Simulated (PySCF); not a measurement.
GeH3, SMILES [GeH3] (connectivity only; charge and spin as stated), charge +1, multiplicity 1. Atoms are numbered in the order given.

```xyz
4

Ge     0.0000     0.0000     0.0000
H      1.5224     0.0000     0.0000
H     -0.7612    -1.3185     0.0000
H     -0.7612     1.3185     0.0000
```
Charge +1, spin multiplicity 1.

Coordinates come from a PBE0-D3(BJ)/def2-TZVPD optimisation. The spin state was assumed, not searched. The isomer is the one that the SMILES or the coordinates give; other isomers of the formula were not compared.

All values below come from B3LYP/def2-TZVPD run with PySCF.

Mulliken values depend strongly on the basis, most of all with diffuse functions as here. ESP charges are fitted to the potential on shells at 1.4 to 2.0 van der Waals radii. Atomic charges (e):

| atom | IAO | ESP fit | meta-Löwdin | Mulliken |
|---|---|---|---|---|
| Ge1 | 0.94 | 0.97 | 0.84 | 0.78 |
| H2 | 0.02 | 0.01 | 0.05 | 0.07 |
| H3 | 0.02 | 0.01 | 0.05 | 0.07 |
| H4 | 0.02 | 0.01 | 0.05 | 0.07 |
